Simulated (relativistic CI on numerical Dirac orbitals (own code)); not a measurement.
## Electric-dipole transitions in Pa³¹⁺

Method of calculation: Dirac-Coulomb-Breit CI, KLI orbitals optimised for each configuration, a model potential for QED, unscaled Slater integrals (own radial code, finite nucleus).

Configurations in the expansion (outside the closed core [Ar] 3d10 4s2): 4p⁶4d¹⁰4f¹⁴, 4p⁶4d¹⁰4f¹³5s, 4p⁶4d¹⁰4f¹²5s², 4p⁶4d¹⁰4f¹³5p, 4p⁶4d¹⁰4f¹²5s5p, 4p⁶4d¹⁰4f¹²5p², 4p⁶4d¹⁰4f¹³5d, 4p⁶4d¹⁰4f¹²5s5d, 4p⁶4d⁹4f¹³5s², 4p⁶4d¹⁰4f¹²5p5d, 4p⁶4d⁹4f¹⁴5s, 4p⁶4d¹⁰4f¹³5f, 4p⁶4d⁹4f¹³5s5p, 4p⁶4d¹⁰4f¹³6s, 4p⁶4d¹⁰4f¹²5d², 4p⁶4d⁹4f¹⁴5p, 4p⁶4d¹⁰4f¹³6p, 4p⁶4d¹⁰4f¹³5g, 4p⁶4d⁹4f¹³5p², 4p⁶4d⁹4f¹³5s5d, 4p⁶4d¹⁰4f¹³6d, 4p⁵4d¹⁰4f¹³5s², 4p⁶4d⁸4f¹⁴5s², 4p⁶4d⁹4f¹⁴5d, 4p⁶4d⁹4f¹³5p5d, 4p⁶4d¹⁰4f¹³6f, 4p⁶4d¹⁰4f¹³7s, 4p⁵4d¹⁰4f¹³5s5p, 4p⁶4d⁸4f¹⁴5s5p, 4p⁶4d¹⁰4f¹³7p, 4p⁵4d¹⁰4f¹⁴5s, 4p⁶4d⁹4f¹³5d², 4p⁶4d⁹4f¹⁴5f, 4p⁵4d¹⁰4f¹³5p², 4p⁶4d⁸4f¹⁴5p², 4p⁶4d⁹4f¹⁴6s. Levels of other configurations are missing.

```tsv
λ vac (Å)	Lower	Upper	A (s⁻¹)	log gf	S velocity/length
30.125	4p⁶4d¹⁰4f¹³5s ³F°4 [2]	4p⁶4d¹⁰4f¹²5s5d ³G5 [399]	1.05e+12	0.20	0.88
32.488	4p⁶4d¹⁰4f¹³5s ¹F°3 [5]	4p⁶4d⁹4f¹⁴5s ³D2 [314]	3.17e+12	0.40	0.91
35.263	4p⁶4d¹⁰4f¹³5s ³F°3 [3]	4p⁶4d⁹4f¹⁴5s ¹D2 [204]	3.28e+12	0.48	0.91
35.314	4p⁶4d¹⁰4f¹³5s ³F°4 [2]	4p⁶4d⁹4f¹⁴5s ³D3 [202]	3.22e+12	0.63	0.91
69.815	4p⁶4d¹⁰4f¹²5s5p ⁵I°6 [48]	4p⁶4d¹⁰4f¹²5s5d ⁵K7 [352]	8.12e+11	0.95	1.10
69.869	4p⁶4d¹⁰4f¹²5s5p ³I°7 [33]	4p⁶4d¹⁰4f¹²5s5d ³K8 [315]	8.72e+11	1.04	1.10
70.187	4p⁶4d¹⁰4f¹³5p ³D3 [6]	4p⁶4d¹⁰4f¹³5d ³G°4 [79]	3.12e+11	0.32	1.02
70.446	4p⁶4d¹⁰4f¹³5p ³G4 [7]	4p⁶4d¹⁰4f¹³5d ³G°4 [79]	4.54e+11	0.48	0.96
71.288	4p⁶4d¹⁰4f¹³5p ³G3 [8]	4p⁶4d¹⁰4f¹³5d ³H°4 [83]	7.49e+11	0.71	1.03
71.329	4p⁶4d¹⁰4f¹³5p ³G4 [7]	4p⁶4d¹⁰4f¹³5d ³H°5 [75]	7.36e+11	0.79	1.03
71.861	4p⁶4d¹⁰4f¹³5p ³D3 [6]	4p⁶4d¹⁰4f¹³5d ³P°2 [74]	6.31e+11	0.39	0.92
85.844	4p⁶4d¹⁰4f¹²5s² ¹I6 [26]	4p⁶4d¹⁰4f¹²5s5p ¹I°6 [193]	5.94e+11	0.93	0.99
86.530	4p⁶4d¹⁰4f¹²5s² ³H6 [18]	4p⁶4d¹⁰4f¹²5s5p ³H°6 [131]	4.12e+11	0.78	0.99
86.681	4p⁶4d¹⁰4f¹²5s² ³H5 [21]	4p⁶4d¹⁰4f¹²5s5p ³H°5 [168]	5.30e+11	0.82	0.99
86.956	4p⁶4d¹⁰4f¹²5s² ³H4 [28]	4p⁶4d¹⁰4f¹²5s5p ³H°4 [194]	5.37e+11	0.74	0.98
87.638	4p⁶4d¹⁰4f¹²5s² ³H4 [28]	4p⁶4d¹⁰4f¹²5s5p ³I°5 [192]	5.14e+11	0.81	1.10
87.766	4p⁶4d¹⁰4f¹²5s² ³H6 [18]	4p⁶4d¹⁰4f¹²5s5p ³I°7 [121]	4.19e+11	0.86	1.12
88.087	4p⁶4d¹⁰4f¹²5s² ¹I6 [26]	4p⁶4d¹⁰4f¹²5s5p ¹K°7 [186]	5.02e+11	0.94	1.13
88.103	4p⁶4d¹⁰4f¹²5s² ³H5 [21]	4p⁶4d¹⁰4f¹²5s5p ³I°6 [156]	4.28e+11	0.81	1.11
88.394	4p⁶4d¹⁰4f¹²5s² ¹I6 [26]	4p⁶4d¹⁰4f¹²5s5p ¹H°5 [184]	4.48e+11	0.76	0.87
88.466	4p⁶4d¹⁰4f¹²5s² ³H6 [18]	4p⁶4d¹⁰4f¹²5s5p ³G°5 [118]	3.04e+11	0.59	0.89
89.130	4p⁶4d¹⁰4f¹³5s ³F°4 [2]	4p⁶4d¹⁰4f¹³5p ³F4 [13]	2.21e+11	0.37	0.96
89.670	4p⁶4d¹⁰4f¹³5s ³F°3 [3]	4p⁶4d¹⁰4f¹³5p ³F4 [13]	1.42e+11	0.19	1.03
90.614	4p⁶4d¹⁰4f¹³5s ³F°3 [3]	4p⁶4d¹⁰4f¹³5p ¹F3 [12]	2.73e+11	0.37	0.96
91.214	4p⁶4d¹⁰4f¹³5s ³F°4 [2]	4p⁶4d¹⁰4f¹³5p ³G5 [10]	3.46e+11	0.68	1.06
91.241	4p⁶4d¹⁰4f¹³5s ¹F°3 [5]	4p⁶4d¹⁰4f¹³5p ³G4 [15]	3.42e+11	0.59	1.05
91.573	4p⁶4d¹⁰4f¹³5s ³F°3 [3]	4p⁶4d¹⁰4f¹³5p ¹D2 [11]	3.26e+11	0.31	0.90
105.50	4p⁶4d¹⁰4f¹³5p ³G5 [10]	4p⁶4d¹⁰4f¹³5d ³H°6 [85]	3.21e+11	0.84	1.04
105.52	4p⁶4d¹⁰4f¹³5p ³G4 [15]	4p⁶4d¹⁰4f¹³5d ³H°5 [95]	3.21e+11	0.77	1.03
105.61	4p⁶4d¹⁰4f¹³5p ³F4 [13]	4p⁶4d¹⁰4f¹³5d ³G°5 [91]	2.26e+11	0.62	1.01
```

Terms are leading LS components. Brackets give the number of a level in order of energy, since labels repeat. The list gives strong lines, with weight on those to low levels, among the lowest 400 of 5034 levels, so that lines to higher ones, which can be the strongest, are missing. Levels whose partners in the same complex of configurations lie outside the list can be far off, and so can their lines. Rates are taken at the computed energies, electric ones in the length gauge. A velocity-to-length ratio far from 1 marks an uncertain rate.

At this charge energies of transitions that change n are usually good to better than 1 %, and those within a shell (Δn = 0) to a few per cent.

LS names give the leading component of a level, which can be under half, so a name can repeat, a term be missing and a line seem to break the LS rules.

Timing: the calculation behind this took 4.8 s (wall time) on one thread (processor not recorded).
